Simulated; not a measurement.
Spin states of Au(CO)(SeMe) (C2H3AuOSe), each relaxed with PBE-D4/def2-SVP. Electronic energies in the gas phase.

In the def2 sets Au takes a core potential; there is no spin–orbit coupling. LC-ωPBE has ω = 0.4 bohr⁻¹. Correlated methods freeze 12 core orbitals; core or outer-core shells of Au, Se are correlated, in sets that lack core-valence functions. The rows differ in basis, and correlated rows in double-zeta sets carry the largest basis error.

Singlet geometry (Cs within 0.1 Å):

Cartesian coordinates in Å:
```
Au 0.218 -0.535 -1.437
C 1.553 -1.611 -2.336
O 2.363 -2.251 -2.845
Se -1.462 0.808 -0.365
C -0.750 0.877 1.485
H -0.687 -0.136 1.922
H -1.473 1.480 2.066
H 0.239 1.368 1.510
```

Triplet geometry:

```xyz
8

Au   -1.297    0.401   -0.839
C    -3.095    1.186   -0.215
O    -3.648    2.212   -0.379
Se    0.545   -1.311   -1.031
C     1.719   -0.698    0.409
H     1.833    0.401    0.368
H     2.695   -1.211    0.315
H     1.247   -0.981    1.371
```

Only these spin states were relaxed.

Question: Estimate which spin state lies lowest at each of these levels, and by how much: PBE-D4/def2-TZVP; B97M-V/def2-TZVP; PBE0-D4/def2-TZVP; LC-ωPBE/def2-TZVP; ωB97X-V/def2-TZVP; PBE-QIDH/def2-TZVP; RPA@PBE/def2-TZVP; CCSD/def2-SVP.

Answer: 
```csv
level,triplet − singlet (kJ/mol),lowest of these,remarks
PBE-D4/def2-TZVP,237.7,singlet,–
B97M-V/def2-TZVP,242.1,singlet,–
PBE0-D4/def2-TZVP,247.4,singlet,–
LC-ωPBE/def2-TZVP,260.6,singlet,–
ωB97X-V/def2-TZVP,265.6,singlet,–
PBE-QIDH/def2-TZVP,275.9,singlet,test for broken spin undecided (singlet)
RPA@PBE/def2-TZVP,259.3,singlet,–
CCSD/def2-SVP,257.7,singlet,–
```

Change of the triplet − singlet gap on mixing in exact exchange, in kJ/mol: PBE to PBE0 (25 % exact exchange) 9.7.

```
  state  donor atoms  mean metal–ligand distance (Å)  range (Å)  Mulliken spin on the metal (PBE0)
singlet            2                           2.170  1.94–2.40                                  0
triplet            2                           2.291  2.06–2.52                               0.48
```

⟨S²⟩ at PBE0-D4/def2-TZVP: singlet 0.00 (pure 0.00), triplet 2.01 (pure 2.00). The unpaired electrons of the triplet sit mostly on the ligands.

Cost: 18 timed runs behind this (inputs of 8 atoms) took 4.7 s to 4 min of wall time each (median 16 s), on 2 threads of Arm Neoverse V1. Among them: PBE-D4/def2-TZVP single point (2 runs), 4.7 to 7.5 s each; LC-wPBE/def2-TZVP single point (2 runs), 5.5 to 15 s each; PBE0-D4/def2-TZVP single point (2 runs), 6.5 to 14 s each; wB97X-V/def2-TZVP single point (2 runs), 17 to 33 s each; B97M-V/def2-TZVP single point (2 runs), 18 to 35 s each; PBE-D4/def2-SVP relaxation (2 runs), 15 s to 1.7 min each. The times give a sense of scale, and aren't a controlled comparison. The hosts were shared, so the times are rough. The program was a development build.
